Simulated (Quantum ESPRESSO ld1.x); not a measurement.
The numbers below are computed, except where a source is named.
The aim is neutral thorium in [Rn] 6d2 7s2. What will ld1.x (Quantum ESPRESSO 7.5) do with this input?

```
 &input
    zed=90.0,
    iswitch=1,
    rel=0,
    dft='PZ',
    config='[Rn] 6d2 7s2 7s4',
    prefix='ld1',
    max_out_wfc=37,
    file_charge='ld1.rho',
 /
```

Answer. Refused. The program stops in el_config with "wrong occupancy:4": an s shell holds at most 2 electrons.

Output (excerpt):

```
     Program LD1 v.7.5 starts

 %%%%%%%%%%%%%%%%%%%%%%%%%%%%%%%%%%%%%%%%%%%%%%%%%%%%%%%%%%%%%%%%%%%%%%%%%%%%%%
     Error in routine el_config (18):
     wrong occupancy:4
 %%%%%%%%%%%%%%%%%%%%%%%%%%%%%%%%%%%%%%%%%%%%%%%%%%%%%%%%%%%%%%%%%%%%%%%%%%%%%%

     stopping ...
```

Run on one thread of a shared host, so times are rough (Intel(R) Xeon(R) Processor @ 2.60GHz): 0.51 s of CPU time, 0.54 s wall.
